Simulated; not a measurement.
Valence configurations of At. Method: scalar-relativistic Kohn-Sham, PBE, spin-unpolarised, spherical densities, finite nucleus; Fermi nuclear charge, rms radius 5.5391 fm; computed with a radial shooting solver on a logarithmic mesh with Libxc functionals. Energies are relative to [Hg] 6p5; eigenvalues in eV.

valence,E (eV),e(4f),e(5d),e(6p),e(6s)
[Hg] 6p5,0.000,-194.52,-39.633,-6.669,-19.348
[Xe] 4f14 5d10 6s1 6p6,12.837,-196.23,-41.172,-7.291,-20.286
[Xe] 4f14 5d9.5 6s2 6p5.5,16.926,-197.80,-41.932,-7.160,-20.300
[Xe] 4f14 5d9 6s2 6p6,34.754,-201.09,-44.216,-7.644,-21.234
[Xe] 4f13 5d10 6s2 6p6,198.03,-216.04,-46.312,-7.693,-21.462

NIST lists [Hg] 6p5 as the ground configuration; this level of theory agrees among the configurations tried. The energies are those of spherical spin-averaged densities, not of single terms.

Cost: 5 timed runs behind this took 0.16 to 0.17 s of wall time each (median 0.17 s), on one thread (processor not recorded).
